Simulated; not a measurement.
The numbers below are computed, except where a source is named.
All-electron atom: V II in [Ar] 3d4. Code: a radial shooting solver on a logarithmic mesh with Libxc functionals. Model: non-relativistic Kohn-Sham, LDA (Slater exchange, Perdew-Zunger correlation), spin-polarised, spherical densities, point nucleus; open shells are filled with parallel spins first.

Unscreened Slater integrals over Kohn-Sham orbitals (hartree). They are taken over the spin-up orbitals.

\begin{tabular}{lr}
integral & value \\ \hline
F0(3d,3d) & 0.62536 \\
F2(3d,3d) & 0.27585 \\
F4(3d,3d) & 0.16913 \\
F0(3d,3p) & 0.72764 \\
F2(3d,3p) & 0.32890 \\
G1(3d,3p) & 0.40855 \\
G3(3d,3p) & 0.24290 \\
F0(3d,3s) & 0.74651 \\
G2(3d,3s) & 0.30390 \\
F0(3d,2p) & 0.91310 \\
F2(3d,2p) & 0.14550 \\
G1(3d,2p) & 0.099994 \\
G3(3d,2p) & 0.056608 \\
F0(3p,3p) & 0.87580 \\
F2(3p,3p) & 0.43629 \\
F0(3p,3s) & 0.90341 \\
G1(3p,3s) & 0.59772 \\
F0(3p,2p) & 1.1970 \\
F2(3p,2p) & 0.22947 \\
G0(3p,2p) & 0.089626 \\
G2(3p,2p) & 0.093085 \\
F0(3s,3s) & 0.93390 \\
F0(3s,2p) & 1.2467 \\
G1(3s,2p) & 0.10038 \\
F0(2p,2p) & 3.3165 \\
F2(2p,2p) & 1.5574 \\
\end{tabular}

Derived for the open shells (J is the average intra-shell exchange parameter used in DFT+U). 3d: Racah B = F2/49 - 5 F4/441 = 0.003712 hartree, C = 35 F4/441 = 0.01342 hartree, C/B = 3.62, F4/F2 = 0.613, J = (F2 + F4)/14 = 0.03178 hartree.

Time and hardware: the calculation behind this took 0.16 s of wall time on one thread (processor not recorded).
